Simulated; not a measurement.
Ionisation ladder of cadmium, from Cd9+ to Cd15+. Each ion is in the ground configuration listed by NIST, and IE = E(next ion) - E(this ion). Calculated with a radial shooting solver on a logarithmic mesh with Libxc functionals: Dirac Kohn-Sham, PBE, spin-unpolarised, spherical densities, point nucleus; open shells fill j = l - 1/2 first.

species,configuration,E (hartree),"IE, Delta-SCF (eV)",<r> HOMO (bohr),"IE, NIST (eV)",kind,error (eV)
Cd9+,[Kr] 4d3,-5571.55921,172.80,0.992,173,theory,-0.2
Cd10+,[Kr] 4d2,-5565.20899,195.50,0.969,195,theory,+0.5
Cd11+,[Kr] 4d1,-5558.02459,218.92,0.947,218,theory,+0.9
Cd12+,[Kr],-5549.97955,306.19,0.863,305,theory,+1.2
Cd13+,[Ar] 3d10 4s2 4p5,-5538.72722,332.37,0.851,329,theory,+3.4
Cd14+,[Ar] 3d10 4s2 4p4,-5526.51284,358.98,0.839,358,theory,+1.0
Cd15+,[Ar] 3d10 4s2 4p3,-5513.32074,385.96,0.828,385,theory,+1.0

Reference values: NIST Atomic Spectra Database (exp. = measured, semi-emp. = semi-empirical, theory = theoretical value adopted there). The ionisation energy per charge of the ion left behind rises most, in proportion, at Cd12+ ([Kr]), from 18.243 to 23.553 eV. Spin polarisation and multiplet splitting are left out, so open shells lie too high by an amount that depends on their filling.

Beside tabulated values, note that spin-unpolarised runs miss the spin-polarisation part of the exchange energy of open shells.

Cost: 8 timed runs behind this took 0.1 to 3.6 s of wall time each (median 0.11 s), on one thread (processor not recorded).
